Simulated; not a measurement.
All-electron atom: Cm35+ in [Kr] 4d10 4f14 5s1.

Method: Dirac Kohn-Sham, LDA (Slater exchange, Perdew-Wang correlation), spin-unpolarised, spherical densities, finite nucleus; Fermi nuclear charge, rms radius 5.8153 fm; computed with a radial shooting solver on a logarithmic mesh with Libxc functionals.

Energy parts (hartree):
| part | energy |
|---|---|
| total | -30731.2295 |
| kinetic | 38592.4352 |
| electron-nucleus | -77595.6340 |
| Hartree | 8730.2513 |
| exchange-correlation | -458.2820 |

Orbitals (lengths in bohr, moments of r in powers of bohr):
[
 {"orbital": "1s1/2", "occ.": "2", "eigenvalue (hartree)": "-4755.798", "<r^4>": "1.563e-07"},
 {"orbital": "2s1/2", "occ.": "2", "eigenvalue (hartree)": "-936.3246", "<r^4>": "0.00002069"},
 {"orbital": "2p1/2", "occ.": "2", "eigenvalue (hartree)": "-907.1802", "<r^4>": "0.00001163"},
 {"orbital": "2p3/2", "occ.": "4", "eigenvalue (hartree)": "-733.0134", "<r^4>": "0.00002363"},
 {"orbital": "3s1/2", "occ.": "2", "eigenvalue (hartree)": "-269.1776", "<r^4>": "0.0007301"},
 {"orbital": "3p1/2", "occ.": "2", "eigenvalue (hartree)": "-255.6169", "<r^4>": "0.0006113"},
 {"orbital": "3p3/2", "occ.": "4", "eigenvalue (hartree)": "-214.8774", "<r^4>": "0.001022"},
 {"orbital": "3d3/2", "occ.": "4", "eigenvalue (hartree)": "-193.2565", "<r^4>": "0.0006363"},
 {"orbital": "3d5/2", "occ.": "6", "eigenvalue (hartree)": "-185.1627", "<r^4>": "0.0007351"},
 {"orbital": "4s1/2", "occ.": "2", "eigenvalue (hartree)": "-98.44043", "<r^4>": "0.01392"},
 {"orbital": "4p1/2", "occ.": "2", "eigenvalue (hartree)": "-92.17582", "<r^4>": "0.01385"},
 {"orbital": "4p3/2", "occ.": "4", "eigenvalue (hartree)": "-81.01620", "<r^4>": "0.02150"},
 {"orbital": "4d3/2", "occ.": "4", "eigenvalue (hartree)": "-71.00410", "<r^4>": "0.02120"},
 {"orbital": "4d5/2", "occ.": "6", "eigenvalue (hartree)": "-68.93794", "<r^4>": "0.02376"},
 {"orbital": "4f5/2", "occ.": "6", "eigenvalue (hartree)": "-55.79802", "<r^4>": "0.02088"},
 {"orbital": "4f7/2", "occ.": "8", "eigenvalue (hartree)": "-55.21919", "<r^4>": "0.02197"},
 {"orbital": "5s1/2", "occ.": "1", "eigenvalue (hartree)": "-48.54239", "<r^4>": "0.1651"},
 {"orbital": "5p1/2", "occ.": "0", "eigenvalue (hartree)": "-45.77708", "<r^4>": "0.1780"},
 {"orbital": "5p3/2", "occ.": "0", "eigenvalue (hartree)": "-42.02537", "<r^4>": "0.2475"},
 {"orbital": "5d3/2", "occ.": "0", "eigenvalue (hartree)": "-37.66319", "<r^4>": "0.2857"},
 {"orbital": "5d5/2", "occ.": "0", "eigenvalue (hartree)": "-36.95407", "<r^4>": "0.3092"},
 {"orbital": "5f5/2", "occ.": "0", "eigenvalue (hartree)": "-31.60322", "<r^4>": "0.3723"},
 {"orbital": "5f7/2", "occ.": "0", "eigenvalue (hartree)": "-31.40670", "<r^4>": "0.3834"},
 {"orbital": "6s1/2", "occ.": "0", "eigenvalue (hartree)": "-29.21806", "<r^4>": "1.126"}
]

The highest occupied level is 5s1/2 at -1320.9 eV. The density falls to 0.001 e/bohr^3 at r = 1.16 bohr.

Time and hardware: the run behind this took 0.12 s of wall time on one thread (processor not recorded).
